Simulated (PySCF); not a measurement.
**A series of derivatives of O=CCO[SiH3]**

Parent skeleton `[O:1]=[CH:2][CH2:3][O:4][SiH3:5]`; one hydrogen on atom 2 is replaced by X. Hydrogens on one atom are averaged.

Fast rotation and ring inversion assumed for equivalent nuclei, non-relativistic Hamiltonian, isolated molecule, one computed conformer. NMR shieldings at PBE0/pcSseg-1/GIAO; geometry: GFN2-xTB; PySCF.

References, each an isolated molecule treated in the same way: H2O for ¹⁷O (σref 336.08); ¹³C (σref 186.93), ²⁹Si (σref 349.16), ¹H (σref 31.72) against TMS.

(1) Give δ (ppm) for X = COCH3, N-pyrrolyl, propynyl, NMe2, CH3, cPent, CONH2.

(2) Which position responds most, and to which substituents?

## Answers

(1) 
```
         X                SMILES     O1     C2    C3    O4    Si5  H(C3)  H(Si5)
     COCH3   CC(=O)C(=O)CO[SiH3]  662.3  199.8  72.1  -2.2  -34.6   5.02    4.95
N-pyrrolyl  O=C(CO[SiH3])n1cccc1  494.4  171.1  71.2  10.4  -34.2   4.64    5.01
  propynyl     CC#CC(=O)CO[SiH3]  665.8  192.7  74.8   9.2  -36.7   4.07    5.01
      NMe2    CN(C)C(=O)CO[SiH3]  417.2  169.1  71.1  12.5  -36.0   4.38    4.94
       CH3        CC(=O)CO[SiH3]  657.1  215.9  74.2  10.7  -35.5   4.10    4.96
     cPent  O=C(CO[SiH3])C1CCCC1  579.7  221.5  72.9  -3.2  -42.7   4.74    5.12
     CONH2   NC(=O)C(=O)CO[SiH3]  640.3  202.9  72.5  -1.3  -34.6   5.23    4.97
```

(2) O1: from 417.2 ppm with NMe2 to 665.8 ppm with propynyl.

Unscaled 17O shifts of doubly bonded oxygen tend to come out too high, by tens of ppm or more. Experimental scales use liquid or dissolved standards, which lie at an offset from isolated H2O (liquid H2O: subtract about 36 ppm).

Run times: 7 timed runs behind this (PBE0/pcSseg-1 NMR shielding; inputs of 14 to 24 atoms) needed 40 to 71 s of wall time each (median 53 s), on one thread of Arm Neoverse N1 or Arm Neoverse V1. The hosts were shared with other jobs.
